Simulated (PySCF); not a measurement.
Ranking problems on computed properties.

Each SMILES stands for a single optimised conformer of the isolated species, non-relativistic unless stated; the electronic structure was computed with PySCF and density fitting.

The conformers computed, where there is a choice (atom-mapped SMILES and torsion angles):
- `[CH3:1][CH2:2][CH:3]([CH:4]=[O:5])[CH2:6][CH3:7]`: C1–C2–C3–C4 65°, C2–C3–C4–O5 -119°, C2–C3–C6–C7 175°
- `[CH3:1][C:2]([CH3:3])([CH3:4])[CH2:5][CH:6]=[O:7]`: C1–C2–C5–C6 62°, C2–C5–C6–O7 -2°
- `[CH3:1][CH2:2][CH2:3][C@@H:4]([CH3:5])[CH:6]=[O:7]`: C1–C2–C3–C4 -179°, C2–C3–C4–C5 167°, C3–C4–C6–O7 -7°
- `[CH2:1]=[C:2][S:3]([CH3:4])(=[O:5])=[O:6]`: C1–C2–S3–C4 -166°
- `[O+:1]=[CH:2][O:3][CH2:4][C@H:5]1[CH2:6][CH2:7][O:8]1`: O1–C2–O3–C4 -6°, C2–O3–C4–C5 27°, O3–C4–C5–C6 96°
- `[CH3:1][C:2]#[C:3][SiH2:4][C@@H:5]([SiH2:6])[SiH3:7]`: C3–Si4–C5–Si6 176°
- `[CH3:1][CH2:2][C@@H:3]1[CH2:4][O:5][C:6](=[O+:7])[O:8]1`: C1–C2–C3–C4 173°

Problem. Rank by electronic spatial extent ⟨r²⟩ about the centre of nuclear charge, lowest first (PBE0/def2-SVPD at GFN2-xTB geometries).
A. `C=C1C=C/C1=C/F`
B. `CCC(C=O)CC`
C. `CCC[C@@H](C)C=O`
D. `CC(C)(C)CC=O`

Solution. A (719 bohr²), D (832 bohr²), B (961 bohr²), C (1011 bohr²).

Problem. By how much do the two ends of that ranking differ?

Solution. By 292 bohr², between `CCC[C@@H](C)C=O` and `C=C1C=C/C1=C/F`.

Problem. Rank by isotropic g value, lowest first (unrestricted B3LYP/pcH-1, mean-field spin–orbit at GFN2-xTB geometries).
A. `FC1=C(F)SC[CH]1` [radical]
B. `CC[C@@H]1COC(=[O+])O1` [radical]
C. `C=[C]S(C)(=O)=O` [radical]
D. `CC#C[SiH2][C@@H]([SiH2])[SiH3]` [radical]
E. `N#C[Si@H]1[CH]OC=C1` [radical]
F. `[O+]=COC[C@H]1CCO1` [radical]

Solution. C (2.00233), E (2.00295), D (2.00342), A (2.00475), F (2.00604), B (2.00882).

Problem. By how much do the two ends of that ranking differ?

Solution. By 0.00649, between `CC[C@@H]1COC(=[O+])O1` [charge +1 and doublet state] and `C=[C]S(C)(=O)=O` [doublet state].

Problem. Rank by smallest rotational constant, lowest first (GFN2-xTB).
A. `N#C[Si]1C=COC1` [radical]
B. `CC#C[SiH2][C@@H]([SiH2])[SiH3]` [radical]
C. `C=[C]S(C)(=O)=O` [radical]
D. `N#C[Si@H]1[CH]OC=C1` [radical]
E. `CC(C)(CC=O)C`
F. `C=C1C=C/C1=C/F`

Solution. B (0.553 GHz), A (1.233 GHz), D (1.375 GHz), F (1.573 GHz), E (1.790 GHz), C (2.372 GHz).

Problem. Rank by dipole moment, lowest first (PBE0/def2-SVPD at GFN2-xTB geometries).
A. `CCC(C=O)CC`
B. `CCC[C@@H](C)C=O`
C. `CC(C)(C)CC=O`
D. `C=C1C=C/C1=C/F`

Solution. D (1.89 D), C (2.53 D), B (2.71 D), A (3.00 D).

Problem. By how much do the two ends of that ranking differ?

Solution. By 1.11 D, between `CCC(C=O)CC` and `C=C1C=C/C1=C/F`.

Time and hardware: 11 timed runs behind this (inputs of 10 to 19 atoms) took 19 s to 2 min of wall time each (median 49 s), on one thread of various AMD EPYC, Arm Neoverse and Intel Xeon processors. The hosts were shared, so the times are rough.
